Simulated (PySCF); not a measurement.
# Löwdin shares of the frontier orbitals

Ag(CO)(OH), CHAgO2 (singlet state).
Bonds: Ag1–C2, Ag1–O4, C2–O3. Hydrogens: H5 on O4.

Computed, not measured: TDDFT CAM-B3LYP/def2-SVPD, vertical, gas phase, core orbitals frozen in the response, def2 core potentials past Kr (PySCF). Geometry: PBE0-D3(BJ)/def2-SVP; no solvent, vibrations or thermal averaging. Spin–orbit coupling is left out.

Frontier orbitals with the atoms that hold most of them (Löwdin shares over 4%, at most four atoms; ? is withheld):

```tsv
orbital	ε (eV)	atoms
HOMO-3	-11.99	Ag1 100%
HOMO-2	-10.77	Ag1 54%, O4 31%, C2 7%, H5 5%
HOMO-1	-8.84	?
HOMO	-8.47	?
LUMO	-1.36	C2 43%, O3 30%, Ag1 25%
LUMO+1	-1.29	C2 43%, O3 30%, Ag1 24%
LUMO+2	0.69	Ag1 77%, O4 11%, C2 6%, H5 5%
```

Q: Which atoms hold the HOMO-1, and with what shares?

A: O4 (bonded to Ag and H) 63%; Ag1 (bonded to C and O) 27%; H5 (bonded to O) 6%.

Q: Which atoms hold the HOMO, and with what shares?

A: O4 (bonded to Ag and H) 80%; Ag1 (bonded to C and O) 11%; H5 (bonded to O) 7%.

Q: The HOMO–LUMO gap is 7.11 eV. Where does the response calculation put the lowest singlet, and from which orbitals?

A: S1 is at 4.20 eV (f = 0.0000), 2.91 eV below the gap, made of HOMO→LUMO (95%). 

Q: One configuration dominates each of S1, S2, S3, S4 and S6. Which, and how do the shares of the two leading atoms of either orbital change from the occupied to the empty one?

A: 
- S1 (4.20 eV, f 0.0000), HOMO→LUMO (95%): O4 80% → at most 3%, Ag1 11% → 25%, C2 at most 3% → 43%, O3 at most 3% → 30%; the Löwdin share of silver is 11% in HOMO and 25% in LUMO
- S2 (4.38 eV, f 0.025), HOMO-1→LUMO (78%): O4 63% → at most 3%, Ag1 27% → 25%, C2 at most 4% → 43%, O3 at most 4% → 30%; the Löwdin share of silver is 27% in HOMO-1 and 25% in LUMO
- S3 (4.41 eV, f 0.024), HOMO-1→LUMO+1 (92%): O4 63% → at most 4%, Ag1 27% → 24%, C2 at most 4% → 43%, O3 at most 4% → 30%; the Löwdin share of silver is 27% in HOMO-1 and 24% in LUMO+1
- S4 (4.69 eV, f 0.081), HOMO→LUMO+1 (74%): O4 80% → at most 4%, Ag1 11% → 24%, C2 at most 3% → 43%, O3 at most 3% → 30%; the Löwdin share of silver is 11% in HOMO and 24% in LUMO+1
- S6 (5.86 eV, f 0.0093), HOMO-2→LUMO+1 (88%): Ag1 54% → 24%, O4 31% → at most 4%, C2 7% → 43%, O3 at most 3% → 30%; the Löwdin share of silver is 54% in HOMO-2 and 24% in LUMO+1

The run took 38 s on one thread of an Arm Neoverse N1, no GPU (shared host).
